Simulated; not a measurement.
Series SiH3X: r2SCAN-D4/def2-TZVP single points on relaxed structures, gas phase. Binding counts from free atoms in the multiplicity of their measured ground term, without zero-point energy. A dash marks a value that wasn't run or was left out as unsound. The structures are stationary points that may keep the symmetry of their start. Remarks come from the PBE and PBE0 runs and from stability tests at other levels; not every state was tested. HOMO above LUMO (over both spins in singlets and doublets, within one spin in higher multiplets; at PBE or PBE0), or a gap under 0.15 eV within one spin, warns that the state may not be the lowest or that an electron is smeared out.

```tsv
species	atoms	state	geometry	HOMO (eV)	LUMO (eV)	gap (eV)	vertical IE (eV)	vertical triplet (eV)	binding per atom (eV)	point group (within 0.1 Å)	remarks
Si(CF3)H3 (CH3F3Si)	8	singlet	r2SCAN-D4/def2-SVP	-8.44	-0.31	8.12	11.78	–	3.60	C3v	gap within one spin near zero at PBE or PBE0 (+1 doublet), gap within one spin near zero at PBE or PBE0 (triplet), HOMO above LUMO (triplet)
Si(SMe)H3 (CH6SSi)	9	singlet	PBE-D4/def2-TZVP	-6.00	-0.41	5.59	9.05	5.06	3.36	–	–
Si(vinyl)H3 (C2H6Si)	9	singlet	PBE-D4/def2-TZVP	-7.08	-1.34	5.74	10.03	3.95	3.72	–	–
Si(OMe)H3 (CH6OSi)	9	singlet	PBE0-D4/def2-TZVP	-7.00	-0.11	6.89	10.26	6.43	3.57	Cs	–
SiH3(NHMe) (CH7NSi)	10	singlet	PBE0-D4/def2-TZVP	-5.59	0.16	5.75	8.72	5.16	3.46	–	–
Si(OAc)H3 (C2H6O2Si)	11	singlet	r2SCAN-D4/def2-SVP	-6.92	-0.97	5.95	10.35	5.13	4.08	–	gap within one spin near zero at PBE or PBE0 (+1 doublet), HOMO above LUMO (+1 doublet)
SiEtH3 (C2H8Si)	11	singlet	r2SCAN-D4/def2-TZVP	-7.52	0.46	7.98	10.55	–	3.62	–	gap within one spin near zero at PBE or PBE0 (+1 doublet)
Si(OEt)H3 (C2H8OSi)	12	singlet	r2SCAN-D4/def2-SVP	-6.87	-0.10	6.78	9.98	6.37	3.75	–	–
Si(eta1-allyl)H3 (C3H8Si)	12	singlet	PBE0-D4/def2-SVP	-6.28	-0.67	5.61	9.14	3.98	3.86	–	–
Si(NMe2)H3 (C2H9NSi)	13	singlet	PBE0-D4/def2-SVP	-5.30	0.15	5.45	8.20	5.10	3.62	Cs	–
Si(PMe2)H3 (C2H9PSi)	13	singlet	PBE-D4/def2-SVP	-5.75	-0.22	5.53	8.47	4.69	3.50	–	–
SiH3(NHEt) (C2H9NSi)	13	singlet	PBE-D4/def2-SVP	-5.70	0.08	5.78	8.67	5.23	3.65	–	–
Si(iPr)H3 (C3H10Si)	14	singlet	PBE0-D4/def2-SVP	-7.11	0.37	7.47	9.95	–	3.75	–	–
```

The gap (eV) runs from 5.45 (Si(NMe2)H3) to 8.12 (Si(CF3)H3). The vertical IE (eV) runs from 8.20 (Si(NMe2)H3) to 11.78 (Si(CF3)H3). The vertical triplet (eV) runs from 3.95 (Si(vinyl)H3) to 6.43 (Si(OMe)H3).

Cost: 65 of the runs behind this (inputs of 8 to 14 atoms) needed 0.95 to 52 s of wall time each (median 4.5 s), on 4 threads of various Arm Neoverse and Intel Xeon processors. For example: PBE0-D4/def2-TZVP single point (13 runs, 8 to 14 atoms), 0.95 to 8.6 s each; r2SCAN-D4/def2-TZVP single point (39 runs, 8 to 14 atoms), 1.4 to 39 s each; PBE-D4/def2-SVP relaxation (2 runs, 13 atoms), 6 to 11 s each; PBE-D4/def2-TZVP relaxation (2 runs, 9 atoms), 6.5 to 12 s each; r2SCAN-D4/def2-SVP relaxation (3 runs, 8 to 12 atoms), 7.5 to 22 s each; PBE0-D4/def2-SVP relaxation (3 runs, 12 to 14 atoms), 4.4 to 52 s each. The times give a sense of scale, and aren't a controlled comparison. The hosts were shared, and the program was a development build.
